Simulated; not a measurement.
CH7GaSSi (`[CH3][Ga]([SiH3])[SH]`), charge 0, multiplicity 1.

**Question.** Give a relaxed structure at PBE0-D4/def2-TZVP. (Best estimate.)

**Answer.** The calculation gave: 
Z-matrix (Å, degrees):
```
C
Ga 1 1.967
H 1 1.094 2 109.2
H 1 1.092 2 110.7 3 -118.3
H 1 1.091 2 111.7 3 120.0
Si 2 2.409 1 127.6 3 74.5
S 2 2.214 1 118.1 3 -104.6
H 6 1.490 2 110.4 1 -58.8
H 6 1.487 2 112.0 1 -179.5
H 6 1.490 2 110.4 1 59.8
H 7 1.344 2 95.5 1 -0.7
```
This is one stationary point; other conformers may exist.

Wall time of a run on this molecule (11 atoms): PBE0-D4/def2-TZVP relaxation, 46 s. It ran on 4 threads of Arm Neoverse V2. The host was shared, and the program was a development build.
